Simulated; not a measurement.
Dispersion coefficients C6 (hartree bohr^6) between ground-configuration atoms and ions, from the Casimir-Polder integral (3/pi) of alpha_A(iw) alpha_B(iw). Method: scalar-relativistic Kohn-Sham, LB94 model potential, spin-polarised, spherical densities, finite nucleus; open shells are filled with parallel spins first (spin-orbit coupling, left out, can overturn this in heavy ions); Fermi nuclear charge, rms radius of each element as measured or else 0.836 A^(1/3) + 0.57 fm; computed with a radial shooting solver on a logarithmic mesh with Libxc functionals. Response by self-consistent Sternheimer equations with the Hartree and adiabatic LDA kernel, the relativistic mass of each level held fixed and spin-orbit coupling left out. For heavy and open-shell atoms this level of theory can miss by tens of per cent.

C6,Pr,C,Ra,Yb,Es3+,Tb3+,Cr2+,Th
Pr,2429,,,,,,,
C,293.1,46.15,,,,,,
Ra,2654,325.5,2903,,,,,
Yb,1673,212.8,1833,1166,,,,
Es3+,222.9,41.70,251.0,167.6,50.12,,,
Tb3+,172.7,32.45,194.5,129.9,38.70,29.91,,
Cr2+,119.3,21.55,134.0,89.04,24.50,18.95,12.10,
Th,2183,288.3,2397,1532,232.0,180.0,122.7,2023

Static polarisabilities (bohr^3): Pr ([Xe] 4f3 6s2) 157.3, C ([He] 2s2 2p2) 11.91, Ra ([Rn] 7s2) 168.4, Yb ([Xe] 4f14 6s2) 96.49, Es3+ ([Rn] 5f10) 7.066, Tb3+ ([Xe] 4f8) 5.435, Cr2+ ([Ar] 3d4) 4.008, Th ([Rn] 6d2 7s2) 119.6. The combination rule 2 Ca Cb / ((alpha_b/alpha_a) Ca + (alpha_a/alpha_b) Cb) gives 83.05 for Yb-Cr2+, against 89.04 from the integral.

Time and hardware: 8 timed runs behind this took 0.18 to 1.9 s of wall time each (median 1.4 s), on one thread (processor not recorded).
